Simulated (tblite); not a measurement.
All values are computed: GFN2-xTB (tblite) harmonic vibrations without scaling, gas phase. This tight-binding method is rough: wavenumbers can miss measured ones by several per cent, in bad cases by 10 to 20. Modes of hydrogen on silicon can be 10 to 20 % off. One conformer each. Thermal functions are those of the rigid rotor and harmonic oscillator, without mixing of conformers.

Task: Order these by their ideal-gas entropy at 500 K and 1 bar, highest first (J/(mol K)).
A. `C=C(C#N)CC[SiH3]`
B. `C#C[Si@@H]1CCCN1`
C. `[SiH3]CP1(=O)CCSCC1`
D. `CP1(=O)CCSCC1`
E. `CN(C)[SiH2]Cl`
F. `C=CN([SiH3])[C@H](C)C(=C)C`
G. `C[C@@H](C(=C)C#N)[SiH3]`

Result: F (588.0), C (576.3), D (496.1), A (491.8), G (487.1), B (460.8), E (434.2).

```tsv
SMILES	atoms	mass (u)	symmetry number	modes under 300 cm⁻¹	ZPE (kJ/mol)	S translation (J/(mol K))	S rotation	S vibration	S	Cp
C=CN([SiH3])[C@H](C)C(=C)C	24	141.10	1	10	517.6	181.3	130.7	275.9	588.0	297.9
O=P1(C[SiH3])CCSCC1	22	180.02	1	9	437.8	184.4	134.1	257.8	576.3	291.3
CP1(=O)CCSCC1	19	150.03	1	7	399.6	182.1	128.3	185.7	496.1	238.9
C=C(C#N)CC[SiH3]	16	111.05	1	6	313.7	178.3	127.2	186.2	491.8	209.2
C=C(C#N)[C@H](C)[SiH3]	16	111.05	1	7	313.4	178.3	125.0	183.7	487.1	210.7
C#C[Si@@H]1CCCN1	16	111.05	1	6	331.1	178.3	123.7	158.7	460.8	203.0
CN(C)[SiH2]Cl	13	109.01	1	6	259.0	178.1	120.8	135.3	434.2	164.1
```

Entropies and Cp are for 500 K and 1 bar.

Run times: 4 of the runs behind this (GFN2-xTB harmonic vibrations; inputs of 16 to 24 atoms) needed 0.39 to 1.5 s of wall time each, on one thread of various Arm Neoverse and Intel Xeon processors. The hosts were shared with other jobs, which can slow a run.
